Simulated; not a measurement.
Reactions of CH5FSi, SMILES `FC[SiH3]`.

Gas-phase electronic energies from the program, PBE0-D4/def2-TZVP geometries. CBS: MP2 limit from def2 TZ/QZ plus the TZ coupled-cluster correction, frozen cores. This one scheme is used for every species, atoms too. DFT in def2-TZVPP. No spin–orbit coupling; open shells (•) take unrestricted orbitals. Spin–orbit coupling would lower the free atoms: a little for C, F, Si. def2 core potentials past Kr. Bonds to Cd, Ga, Mg are less sure, by a few kJ/mol each and by 10 to 20 or more in all where they break to atoms, as the def2 sets lack core-valence functions. Scalar relativity is left out up to krypton. One conformer a species, not always the lowest.

```
                                                                 reaction  ωB97X-V (kJ/mol)  CCSD/CBS(def2) (kJ/mol)  PBE-D4 (kJ/mol)  CCSD(T)/CBS(def2) (kJ/mol)
                                    `FC[SiH3]` → fluoromethane + `[SiH2]`               225                      208              220                         213
                                        `FC[SiH3]` → C• + F• + 5 H• + Si•              2639                     2601             2639                        2628
                               `FC[SiH3]` → `[CH2]` (triplet) + `F[SiH3]`               251                      217              258                         229
        `FC[SiH3]` + `C[S][Mg][OH]` → `C[S][Mg][O][SiH3]` + fluoromethane              -140                     -149             -127                        -147
        `FC[SiH3]` + `[OH][Cd][OH]` → `[OH][Cd][O][SiH3]` + fluoromethane              -128                     -132             -109                        -129
`FC[SiH3]` + `[NH2][GaH][SiH3]` → `[SiH3][NH][GaH][SiH3]` + fluoromethane               -73                      -78              -66                         -78
                   `FC[SiH3]` + `BNC=C` → `BN([SiH3])C=C` + fluoromethane               -49                      -55              -41                         -56
                                              `FC[SiH3]` → `[CH]F` + SiH₄               380                      373              392                         375
                   `FC[SiH3]` + `CC(F)S` → `CC(F)S[SiH3]` + fluoromethane               -70                      -73              -71                         -74
                            `FC[SiH3]` + `C=CCl` → `[SiH3]C/C=C/Cl` + H–F               -69                      -81              -75                         -85
```

Largest T1 diagnostic: 0.018, for `[CH]F`.

Wall-clock times of runs on species here (2 to 13 atoms): PBE0-D4/def2-TZVPP single point (20 runs), 0.15 to 7 s each on 2 to 4 threads, plus one NVIDIA H100 GPU for one of the runs; wB97X-V/def2-TZVPP single point (20 runs), 0.4 to 14 s each on 2 to 4 threads, plus one NVIDIA H100 GPU for one of the runs; PBE0-D4/def2-TZVP relaxation (20 runs), 0.76 to 98 s each on 2 to 4 threads, plus one NVIDIA H100 GPU for 2 of the runs; PBE0-D4/def2-TZVP vibrational analysis (17 runs), 0.9 s to 4.3 min each on 2 to 4 threads, plus one NVIDIA H100 GPU for 2 of the runs. They ran on various AMD EPYC, Arm Neoverse and Intel Xeon processors (where recorded). Some hosts and some GPUs were shared, and the program was a development build.
